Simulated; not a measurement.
The numbers below are computed, except where a source is named.
All-electron atom: Es XXXVII in [Kr] 4d10 4f14 5s2 5p1 (the NIST ground configuration).

Code: a radial shooting solver on a logarithmic mesh with Libxc functionals. Model: scalar-relativistic Kohn-Sham, PBEsol, spin-polarised, spherical densities, finite nucleus; open shells are filled with parallel spins first (spin-orbit coupling, left out, can overturn this in heavy ions); Fermi nuclear charge, rms radius 5.85 fm (estimated from 0.836 A^(1/3) + 0.57 fm).

Energy parts (eV):
part                       energy
total                  -902365.34
kinetic                1099778.67
electron-nucleus      -2242217.13
Hartree                 253267.47
exchange-correlation    -13194.35

Orbitals (lengths in bohr, moments of r in powers of bohr; r(max) is where P^2 peaks):
orbital  occ.  eigenvalue (eV)       <r^4>    r(max)      <r^2>
1s up       1        -140140.9   1.313e-07  0.007068  0.0002115
1s down     1        -140140.5   1.313e-07  0.007068  0.0002115
2s up       1        -27923.58  0.00001727   0.04298   0.003125
2s down     1        -27923.34  0.00001727   0.04298   0.003125
2p up       3        -22784.47  0.00001704   0.03756   0.002915
2p down     3        -22784.12  0.00001704   0.03756   0.002915
3s up       1        -8061.637   0.0006038    0.1222    0.01999
3s down     1        -8061.356   0.0006038    0.1222    0.01999
3p up       3        -6656.786   0.0007628    0.1268    0.02209
3p down     3        -6656.483   0.0007627    0.1268    0.02209
3d up       5        -5575.767   0.0005927    0.1039    0.01849
3d down     5        -5575.475   0.0005927    0.1039    0.01849
4s up       1        -2945.244     0.01134    0.2699    0.08941
4s down     1        -2944.764     0.01134    0.2699    0.08939
4p up       3        -2481.467     0.01602    0.2914     0.1056
4p down     3        -2480.916     0.01600    0.2914     0.1055
4d up       5        -2065.690     0.01890    0.2927     0.1122
4d down     5        -2065.053     0.01885    0.2927     0.1121
4f up       7        -1647.641     0.01750    0.2484     0.1026
4f down     7        -1647.000     0.01742    0.2483     0.1025
5s up       1        -1436.797      0.1355    0.5293     0.3169
5s down     1        -1433.486      0.1353    0.5288     0.3164
5p up       1        -1262.590      0.1912    0.5781     0.3756
5p down     0        -1258.996      0.1912    0.5776     0.3755
5d up       0        -1092.628      0.2526    0.6154     0.4285
5d down     0        -1089.063      0.2531    0.6150     0.4288
6s up       0        -860.5570      0.9380    0.9060     0.8439
6s down     0        -858.3880      0.9393    0.9058     0.8445

The highest occupied level is 5p up at -1262.6 eV. The density falls to 0.001 e/bohr^3 at r = 1.22 bohr.

The calculation behind this took 0.23 s of wall time on one thread (processor not recorded).
